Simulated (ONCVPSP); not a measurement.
# Cutoff test, Ir (Z = 77), ONCV

ONCVPSP 4.0.1 input, shortened (lines: element, Z, core and valence counts, functional; n l f; lmax; l rc ep ncon nbas qcut; lloc lpopt rc5 dvloc0; l nproj debl; icmod fcfact rcfact), LDA (Perdew-Wang 92), scalar-relativistic:

```
  Ir 77.00   10    4  -001012      upf
    1    0    2.00
    2    0    2.00
    2    1    6.00
    3    0    2.00
    3    1    6.00
    3    2   10.00
    4    0    2.00
    4    1    6.00
    4    2   10.00
    4    3   14.00
    5    0    2.00
    5    1    6.00
    5    2    7.00
    6    0    2.00
    2
    0    1.55    0.00    3    6    7.30
    1    1.55    0.00    3    7   10.10
    2    2.15    0.00    4    9    8.40
    4    2    1.10    4.00
    0    2    1.50
    1    2    1.60
    2    3    3.30
    3    2.50    1.55
```

In the p channel the program set the typed energies aside and used -2.018, 0.250 Ha.

Q: For each optimised wave give the share of its norm inside rc, the residual kinetic energy above qcut (Ha) and the cutoffs (Ha) for errors of 10, 1, 0.1 and 0.01 mHa per electron.

A:

| wave | norm inside rc | residual KE | 10 mHa | 1 mHa | 0.1 mHa | 0.01 mHa |
| --- | --- | --- | --- | --- | --- | --- |
| 5s | 0.950 | 1.9e-05 | 15.5 | 20.3 | 23.8 | 43.5 |
| 6s | 0.063 | 1.6e-05 | 12.9 | 19.3 | 23.6 | 28.3 |
| 5p | 0.866 | 1.4e-07 | 23.5 | 32.0 | 38.2 | 43.0 |
| p projector 2 | 0.072 | 4.4e-08 | 15.2 | 28.7 | 36.2 | 41.7 |
| 5d | 0.770 | 2.3e-09 | 14.3 | 18.9 | 22.9 | 26.3 |
| d projector 2 | 0.142 | 2.9e-09 | 14.9 | 19.4 | 23.6 | 27.1 |
| d projector 3 | 0.112 | 1.1e-07 | 18.1 | 22.3 | 25.1 | 27.2 |

The occupied waves need 32 Ha and 38 Ha for 1 and 0.1 mHa.

Cost: the ONCVPSP run behind this took 3.9 s of wall time on one thread (processor not recorded).
